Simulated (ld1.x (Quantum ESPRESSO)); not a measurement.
# Plane-wave convergence, TM potential for hafnium (Hf)

hafnium (Hf), norm-conserving Troullier–Martins (Kleinman–Bylander form), made with ld1.x (Quantum ESPRESSO) 7.5 (PBE, fully relativistic). Core [Xe] 4f14, reference 5d2.5 6s1.5 6p0. Waves: 6p (bound, empty): rc 3.95 bohr; 5d (bound): rc 1.85 bohr; 6s (bound): rc 2.10 bohr. Local part: the s channel. Core correction: a·sin(br)/r model core inside 1.65 bohr.

Open shells are filled in proportion to 2j + 1 (rel_dist='average').

The pseudo-atom Hamiltonian at the reference potential is diagonalised in spherical Bessel functions j_l(qr) that vanish at 20 bohr, with q² up to the cutoff. All-electron valence levels (Ry): 6p1/2 -0.1167, 6p3/2 -0.0905, 5d3/2 -0.1883, 5d5/2 -0.1573, 6s -0.3604.

Task: How do the lowest levels (Ry) of each channel move with the cutoff, and are there ghosts?

Result:

```
cutoff (Ry)  p1/2 #1  p1/2 #2  p3/2 #1  p3/2 #2  d3/2 #1  d5/2 #1     s #1    f #1  Σ f·Δε (mRy)
          8  -0.1166   0.0391  -0.0904   0.0456  -0.0192  -0.0203  -0.3284  0.0994         422.7
         12  -0.1167   0.0391  -0.0905   0.0455  -0.1000  -0.0916  -0.3488  0.0994         204.4
         15  -0.1167   0.0391  -0.0905   0.0455  -0.1391  -0.1225  -0.3557  0.0994         108.7
         21  -0.1167   0.0391  -0.0905   0.0455  -0.1823  -0.1537  -0.3588  0.0994          13.8
         30  -0.1167   0.0391  -0.0905   0.0455  -0.1881  -0.1572  -0.3596  0.0994           1.7
         40  -0.1167   0.0391  -0.0905   0.0455  -0.1883  -0.1573  -0.3598  0.0994           1.0
         45  -0.1167   0.0391  -0.0905   0.0455  -0.1883  -0.1573  -0.3600  0.0994           0.8
         55  -0.1167   0.0391  -0.0905   0.0455  -0.1883  -0.1573  -0.3602  0.0994           0.3
        400  -0.1167   0.0391  -0.0905   0.0455  -0.1883  -0.1573  -0.3604  0.0994           0.0
```

Result: no extra level below or beside the all-electron valence levels (p1/2, p3/2, d3/2, d5/2, s, f tested); 10 mRy is reached at 25 Ry and 1 mRy at 45 Ry.

Run time: the calculation behind this needed 2.9 s of wall time on one thread (processor not recorded).
